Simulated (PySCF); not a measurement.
A table of computed molecular properties with gaps.

```tsv
no.	species (SMILES)	atoms	electrons	dipole moment (D)	HOMO energy (eV)	LUMO energy (eV)	smallest rotational constant (GHz)
1	C=C(C)C1=CCOC1	18	60	?	-6.53	-0.86	1.130
2	CC(=O)N[C@@H]1CN[SiH2]C1	21	78	3.56	-6.83	?	0.736
3	Cc1cnn(CC(C)C)n1	23	76	0.47	-7.14	?	0.674
4	Cn1ncc(C(C)(C)C)n1	23	76	?	-7.22	0.06	0.792
5	S[SiH2][SiH2]c1cccnc1	18	90	1.30	?	-1.29	0.514
```

Levels: PBE0/pcSseg-1 for dipole moment, HOMO energy and LUMO energy; GFN2-xTB for smallest rotational constant. Geometries: GFN2-xTB. All species are isolated and taken at one optimised geometry, non-relativistic unless stated. Electronic properties by PySCF.

The conformers computed, where there is a choice (atom-mapped SMILES and torsion angles):
- `[CH2:1]=[C:2]([CH3:3])[C:4]1=[CH:5][CH2:6][O:7][CH2:8]1`: C1–C2–C4–C5 180°
- `[CH3:1][c:2]1[cH:3][n:4][n:5]([CH2:6][CH:7]([CH3:8])[CH3:9])[n:10]1`: N4–N5–C6–C7 93°, N5–C6–C7–C8 -68°
- `[CH3:1][n:2]1[n:3][cH:4][c:5]([C:6]([CH3:7])([CH3:8])[CH3:9])[n:10]1`: C4–C5–C6–C7 0°
- `[SH:1][SiH2:2][SiH2:3][c:4]1[cH:5][cH:6][cH:7][n:8][cH:9]1`: S1–Si2–Si3–C4 -46°, Si2–Si3–C4–C5 82°, H–S1–Si2–Si3 53°

The conformers of `CC(=O)N[C@@H]1CN[SiH2]C1` aren't listed.

Row 1: the dipole moment?

1.97 D.

Row 2: the LUMO energy?

0.55 eV.

Row 3: the LUMO energy?

0.18 eV.

What is the dipole moment in row 4?

0.53 D.

Row 5: the HOMO energy?

-7.24 eV.

In the completed table, which rows hold the lowest and the highest LUMO energy, and what is the mean?

Row 5 the lowest (-1.29 eV), row 2 the highest (0.55 eV); the mean over the 5 rows is -0.27 eV.

In the completed table, which rows hold the lowest and the highest dipole moment, and what is the mean?

Row 3 the lowest (0.47 D), row 2 the highest (3.56 D); the mean over the 5 rows is 1.57 D.

What is the HOMO–LUMO gap, row by row?

row 1: 5.67, row 2: 7.38, row 3: 7.32, row 4: 7.28, row 5: 5.95 eV.

Timing: 5 timed runs behind this (PBE0/pcSseg-1 NMR shielding; inputs of 18 to 23 atoms) took 25 s to 1.7 min of wall time each (median 82 s), on one thread of Arm Neoverse N1 or Arm Neoverse V2. The hosts were shared with other jobs, which can slow a run.
